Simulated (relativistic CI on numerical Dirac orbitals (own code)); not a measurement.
## Og31+: q coefficients and field-shift factors

These numbers are calculated, not measured: Dirac-Coulomb-Breit CI, KLI orbitals optimised for each configuration, derivatives by finite differences, unscaled Slater integrals, QED left out (own radial code, finite nucleus).

CI space (outside the closed core [Xe] 4f14 5d10 6s2): 5f⁷. The list is cut by size and lacks configurations that can hold low levels.

With x = (α/α₀)² − 1 an excitation energy changes as ω = ω₀ + qx; K = 2q/ω₀ is the relative enhancement. Terms are leading LS components, so labels can repeat. The field-shift factor is F = δν/δ⟨r²⟩ for the transition from the lowest level.

Lowest level 5f⁷ ⁴D°7/2.

```csv
Level,ω₀ (cm⁻¹),q (cm⁻¹),F (GHz/fm²)
5f⁷ ⁸S°7/2,59839.9,69630,93.1
5f⁷ ⁴D°5/2,87781.6,66540,96
5f⁷ ⁴H°9/2,88762.9,63890,93.4
5f⁷ ⁴K°17/2,98596.4,63660,96.1
5f⁷ ⁴D°7/2,103914.0,73740,108
5f⁷ ²H°11/2,106057.3,66670,101
5f⁷ ⁶P°3/2,110040.4,76740,113
5f⁷ ²I°13/2,110205.4,65680,101
5f⁷ ²G°9/2,114934.2,66500,102
5f⁷ ⁴K°15/2,120601.9,70280,108
5f⁷ ⁴H°11/2,129457.1,68740,109
5f⁷ ⁴D°5/2,129927.2,73890,114
5f⁷ ⁴H°13/2,137779.5,67380,109
5f⁷ ⁴F°7/2,138249.7,100500,146
5f⁷ ⁴D°3/2,144163.7,77810,122
5f⁷ ²F°7/2,144595.2,97330,144
5f⁷ ⁴D°1/2,154134.5,76500,123
5f⁷ ⁴G°9/2,156720.9,78080,125
5f⁷ ⁶D°9/2,162559.5,128800,184
5f⁷ ⁶P°5/2,170143.9,133600,191
5f⁷ ⁶I°17/2,170148.3,135400,194
5f⁷ ⁶I°11/2,172681.4,135900,195
5f⁷ ⁶D°7/2,175411.5,140100,200
```

At this charge energies of transitions that change n are usually good to better than 1 %, and those within a shell (Δn = 0) to a few per cent. Terms inside the open d or f shell come out 10 to 20 % too wide with unscaled integrals.

(1) Which transition from the lowest level has the largest |K|?

Results:

(1) 5f⁷ ⁸S°7/2 at 59839.9 cm⁻¹, K = 2.33.
